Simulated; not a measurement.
These are the eigenvalues of the occupied orbitals of an atom or ion with whole-number occupations (eV). Calculated with a radial shooting solver on a logarithmic mesh with Libxc functionals: non-relativistic Kohn-Sham, LB94 model potential, spin-polarised, spherical densities, point nucleus.

1s: -107959.3
2s: -19140.53
2p: -18558.08
3s: -5132.535
3p: -4843.593
3d: -4301.585
4s: -1564.280
4p: -1428.776
4d: -1175.375
4f: -823.7384
5s: -585.1748
5p: -530.3662
5d: -432.6626

Which element is it, and in what charge state? The configuration may be excited. Open shells, if any, are filled with parallel spins first.

Answer. Z = 95, americium, charge +17: Am17+ in [Xe] 4f14 5d10. The list shows which subshells hold electrons but not how many an open one holds; the 1s level, -3967.4 hartree, gives Z - s = 89.1 by -(Z - s)^2/2, which with screening narrows Z to a few neighbours, and the depths of the outer levels then fix element, charge and occupations together.

Time and hardware: the calculation behind this took 0.22 s (wall time) on one thread (processor not recorded).
